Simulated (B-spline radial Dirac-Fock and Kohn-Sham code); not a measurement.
# Binding energies of Fm³⁺ in different valence configurations

The computed values come from an atomic code on a B-spline grid: Dirac-Fock ΔSCF + Breit + QED. Correlation and solid-state effects are left out.

Reference: the tabulated ground configuration [Rn] 5f11, with 2s 27621.9 eV, 3p1/2 6822.8 eV, 3p3/2 5452.8 eV, 4s 1996.3 eV, 5s 494.5 eV, 5d3/2 190.9 eV, Kα1 121052.6 eV, Kβ1 136503.6 eV, Lα1 16371.9 eV, Lβ2 19861.4 eV.

Shifts from the reference in eV.

| configuration | average energy | 2s | 3p1/2 | 3p3/2 | 4s | 5s | 5d3/2 | Kα1 | Kβ1 | Lα1 | Lβ2 |
| --- | --- | --- | --- | --- | --- | --- | --- | --- | --- | --- | --- |
| [Rn] 5f10 7p1 | +17.73 | +10.81 | +11.23 | +11.26 | +11.20 | +10.88 | +9.92 | -0.53 | -0.96 | -0.38 | -0.28 |
| [Rn] 5f10 7s1 | +10.66 | +9.29 | +9.69 | +9.72 | +9.68 | +9.36 | +8.40 | -0.57 | -0.99 | -0.38 | -0.29 |
| [Rn] 5f9 7s2 | +27.49 | +19.13 | +19.96 | +20.01 | +19.93 | +19.22 | +17.09 | -1.15 | -2.02 | -0.80 | -0.55 |
| [Rn] 5f9 6d2 | +24.71 | +13.94 | +14.88 | +14.96 | +14.86 | +14.19 | +12.21 | -0.86 | -1.84 | -0.90 | -0.76 |
| [Rn] 5f10 6d1 | +10.47 | +6.86 | +7.31 | +7.35 | +7.31 | +7.02 | +6.08 | -0.41 | -0.88 | -0.43 | -0.38 |
